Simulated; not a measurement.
Gas-phase electronic energies from the program, PBE0-D4/def2-TZVP geometries. CCSD(T)/CBS adds triple-zeta CCSD(T) − MP2 to the extrapolated MP2 energy (def2 sets, frozen cores). This one scheme is used for every species. Functionals use def2-TZVPP. Elements past krypton have def2 core potentials. For I, Ti outer-core shells are correlated without core-valence functions, which leaves a few kJ/mol of doubt a bond. Scalar relativity is left out up to krypton. Each species was taken in one conformer, which may not be the lowest.

Consider the ligand exchange at a Ti–I bond: `[Cl][Ti]([Cl])([Cl])[I]` + CH₃SH → `C[S][Ti]([Cl])([Cl])[Cl]` + HI.

`[Cl][Ti]([Cl])([Cl])[I]`:

Cartesian coordinates in Å:
```
Cl 0.556 2.057 0.505
Ti 0.041 0.036 -0.063
Cl -1.233 0.064 -1.809
Cl 1.837 -1.091 -0.480
I -1.201 -1.066 1.847
```

CH₃SH:

```xyz
6

C    -0.035   -0.277    0.404
S    -0.461    0.233   -1.275
H     1.004   -0.596    0.474
H    -0.676   -1.128    0.635
H    -0.237    0.514    1.126
H     0.405    1.253   -1.364
```

`C[S][Ti]([Cl])([Cl])[Cl]`:

Cartesian coordinates in Å:
```
C -0.775 1.234 0.682
S 0.876 0.510 0.936
Ti 0.822 -1.137 -0.570
Cl -0.865 -2.428 -0.071
Cl 2.746 -2.119 -0.391
Cl 0.484 -0.231 -2.525
H -0.880 1.597 -0.340
H -1.550 0.502 0.904
H -0.858 2.072 1.374
```

HI:

```xyz
2

I     0.706    0.044   -0.384
H    -0.706   -0.044    0.384
```

```json
{"level": "PBE0", "ΔE (kJ/mol)": "41.5"}
{"level": "CCSD(T)/def2-SVP", "ΔE (kJ/mol)": "34.3"}
```

Problem. What does CCSD(T)/CBS give? (Estimate.)

Solution. The calculation gave: +40.0 kJ/mol. The listed levels differ from it by 1.5, -5.7 kJ/mol.

Largest T1 diagnostic among the species: 0.026, so the coupled-cluster value is less sure than usual.

The D4 term adds −5.1 kJ/mol with B3LYP and −3.2 kJ/mol with PBE0; it sums over pairs of atoms, weighted by their polarisabilities, and B3LYP, whose exchange is more repulsive, gets the larger term. At CCSD(T), def2-SVP lies −5.7 kJ/mol from the extrapolated value and def2-TZVPP −1.8 kJ/mol. Leaving LDA and LC-ωPBE aside and taking each functional with its dispersion term where it has one, the values, not all of them listed here, spread over 13.0 kJ/mol, from revPBE-D4 to PBE-QIDH. LDA lies −5.0 kJ/mol from PBE without D4.

B3LYP here is the variant with VWN-RPA as its local correlation; programs differ in this.

CCSD(T)/CBS has its own doubt, a few kJ/mol and more with outer-core shells, so smaller differences from it don't rank the levels.

Wall-clock times of runs on species here (2 to 9 atoms): revPBE-D4/def2-TZVPP single point (4 runs), 0.3 to 2.9 s each on 2 to 8 threads; PBE-D4/def2-TZVPP single point (4 runs), 0.4 to 4 s each on 2 to 8 threads; LC-wPBE/def2-TZVPP single point (3 runs), 0.4 to 4.3 s each on 4 to 8 threads; CCSD(T)/def2-SVP single point (4 runs), 0.2 to 9.5 s each on 2 to 8 threads; PBE0-D4/def2-TZVP vibrational analysis (4 runs), 3.6 s to 2.3 min each on 2 to 8 threads; CCSD(T)/def2-TZVPP single point (4 runs), 0.8 s to 5.7 min each on 2 to 8 threads. They ran on various Arm Neoverse and Intel Xeon processors (where recorded). Some hosts were shared, and the program was a development build.
